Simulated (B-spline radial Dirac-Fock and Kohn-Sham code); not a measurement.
**Muonic X-ray lines of ¹³²Xe**

Nucleus: ¹³²Xe, uniformly charged sphere, rms radius 4.7859 fm (measured, Angeli and Marinova 2013).

The computed values come from an atomic code on a B-spline grid: the Dirac equation of a negative muon with reduced mass in the field of a spherical finite nucleus, with the Uehling potential to all orders; nuclear polarisation, deformation, hyperfine structure, self-energy, higher-order vacuum polarisation, relativistic recoil and electron screening are left out.

```
    transition  energy (keV)  point nucleus, no QED (keV)
 2p3/2 → 1s1/2          3794                         6473
 2p1/2 → 1s1/2          3736                         6384
 3p3/2 → 1s1/2          4936                         7619
 3d5/2 → 2p3/2          1143                         1155
 3d3/2 → 2p1/2          1194                         1235
 4f7/2 → 3d5/2         403.2                        401.1
 4f5/2 → 3d3/2         409.7                        407.5
 5g9/2 → 4f7/2         185.8                        185.2
6h11/2 → 5g9/2         100.7                        100.4
```

The 2p fine-structure splitting is 58.44 keV, and 2s lies 364.7 keV above 2p1/2.
